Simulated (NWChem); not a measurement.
|  | SMILES | formula | geometry optimised at |
|---|---|---|---|
| A | [Sr] | Sr | none |
| B | F[Si][SiH3] | Si2H3F, singlet | PBE-D3(BJ)/def2-SVP |
| C | Br | HBr | PBE0/def2-SVP |
| D | O=C=NB(F)F | CBF2NO | B3LYP/6-31G* (spherical d) |

### Question
Rank by vertical ionisation energy (ΔSCF), lowest first, as NWChem gives it at PBE/def2-SVPD; def2 core potentials past Kr. Flexible species stand in one conformer each, which need not be the lowest.

### Answer
A (5.70 eV), B (8.54 eV), C (11.78 eV), D (12.03 eV)
